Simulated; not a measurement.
The gradient vanishes at this geometry of Pb3S3 (point group C2v).

```xyz
6

Pb    -1.2535    -2.6844     0.0000
S      1.1472    -2.8064     0.0000
Pb     1.4144     0.0000     0.0000
S     -1.2019     0.0000     0.0000
Pb    -1.2535     2.6844     0.0000
S      1.1472     2.8064     0.0000
```
Charge 0, spin multiplicity 1.

Q: A frequency calculation with PBE0-D3(BJ)/def2-TZVP with def2 ECPs, restricted as run follows. What does it show?

A: First-order saddle, 58i cm⁻¹. Modes (cm⁻¹): 58i, 13, 27, 46, 66, 91, 151, 192, 258, 281, 371, 374. The lowest imaginary mode moves mainly S2, S6. Stepping along it and relaxing lowers the energy by 18.5 kcal/mol: the network is kept, and the end is three-dimensional, 7 bonds (2 Pb with 2 neighbours, 1 Pb with 3 neighbours, 2 S with 2 neighbours, 1 S with 3 neighbours) (that point against this one: sorted bond angles differing by up to 71°), and the point group is then Cs (minimum). The finite-difference Hessian keeps the D3 coordination weights fixed. Another start of this set ends 7.78 kcal/mol lower than the final point (three-dimensional, 8 bonds (1 Pb with 2 neighbours, 2 Pb with 3 neighbours, 1 S with 2 neighbours, 2 S with 3 neighbours); C2v). Spin–orbit coupling is left out, which matters for heavy atoms. The multiplicity was held at 1; other spin states were not compared, and one may lie lower.
